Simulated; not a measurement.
`C#C[NH][SnH3]` + `CC1=CC1` → `[SnH3][CH2]C1=CC1` + `C#CN`  (formal exchange of groups at the Sn–N bond)

Computed with an electronic-structure code on PBE0-D4/def2-TZVP structures; ΔE is electronic, products minus reactants. CBS: MP2 limit from def2 TZ/QZ plus the TZ coupled-cluster correction, frozen cores. This one scheme is used for every species. Functionals use def2-TZVPP. B3LYP here is the variant with VWN-RPA as its local correlation; programs differ in this. def2 core potentials past Kr. For Sn outer-core shells are correlated without core-valence functions, which leaves a few kJ/mol of doubt a bond. Each species was taken in one conformer, which may not be the lowest.

`C#C[NH][SnH3]`:

```xyz
9

C    -1.736    1.691    0.149
C    -1.222    0.604    0.232
N    -0.584   -0.562    0.337
Sn    1.387   -0.714   -0.187
H    -2.208    2.641    0.093
H    -1.173   -1.379    0.275
H     2.234    0.285    0.894
H     1.736   -2.370    0.009
H     1.567   -0.197   -1.801
```

`CC1=CC1`:

Cartesian coordinates in Å:
```
C -1.286 0.600 -0.401
C -0.023 -0.095 -0.135
C 0.874 -0.976 -0.420
C 1.141 -0.160 0.808
H -1.776 0.216 -1.298
H -1.968 0.488 0.447
H -1.113 1.672 -0.527
H 1.240 -1.763 -1.056
H 1.011 -0.607 1.796
H 1.900 0.625 0.785
```

`[SnH3][CH2]C1=CC1`:

```xyz
13

Sn    0.076    1.058   -1.793
C     1.046    0.465    0.055
C     0.224   -0.511    0.752
C    -0.078   -1.722    1.090
C    -1.037   -0.667    1.547
H     1.084    2.170   -2.610
H    -1.424    1.793   -1.448
H    -0.162   -0.331   -2.754
H     2.029    0.067   -0.202
H     1.168    1.378    0.641
H     0.133   -2.777    1.072
H    -1.051   -0.357    2.594
H    -2.007   -0.565    1.054
```

`C#CN`:

```xyz
6

C    -1.167   -0.770   -0.367
C    -0.174   -0.184   -0.027
N     0.955    0.415    0.387
H    -2.046   -1.284   -0.671
H     1.613    0.637   -0.345
H     0.819    1.186    1.024
```

Task: Is it downhill or uphill in electronic energy at CCSD(T)/CBS, and by how much? (Best estimate.)

Result: the program gave: Uphill: ΔE = +4.6 kcal/mol.

Task: What do these levels give: PBE0-D4, B3LYP-D4, B2PLYP, B3LYP, HF/def2-TZVPP, CCSD/def2-TZVPP? (Estimate.)

Result: the program gave: PBE0-D4 3.9, B3LYP-D4 5.1, B2PLYP 5.5, B3LYP 5.9, HF/def2-TZVPP 8.0, CCSD/def2-TZVPP 4.8 kcal/mol.

Largest T1 diagnostic among the species: 0.014.

The D4 term adds −0.8 kcal/mol with B3LYP and −0.5 kcal/mol with PBE0; it sums over pairs of atoms, weighted by their polarisabilities, and B3LYP, whose exchange is more repulsive, gets the larger term. In def2-TZVPP, CCSD(T) changes the Hartree–Fock value by −3.6 kcal/mol (the triples alone add −0.3 kcal/mol) and MP2 changes it by −4.0 kcal/mol.

Wall times of runs on species here (6 to 13 atoms): PBE0-D4/def2-TZVPP single point (4 runs), 0.6 to 3.7 s each on 2 to 4 threads, plus one NVIDIA H100 GPU for one of the runs; B3LYP-D4/def2-TZVPP single point (4 runs), 0.75 to 6.5 s each on 2 to 4 threads, plus one NVIDIA H100 GPU for one of the runs; PBE0-D4/def2-TZVP relaxation (4 runs), 4.1 to 25 s each on 2 to 4 threads, plus one NVIDIA H100 GPU for one of the runs; CCSD(T)/def2-TZVPP single point (4 runs), 3.3 s to 2.7 min each on 2 to 4 threads, plus one NVIDIA H100 GPU for one of the runs; PBE0-D4/def2-TZVP vibrational analysis (3 runs), 15 s to 2.9 min each on 2 to 4 threads. They ran on various AMD EPYC and Arm Neoverse processors (where recorded). Some hosts and some GPUs were shared, and the program was a development build.
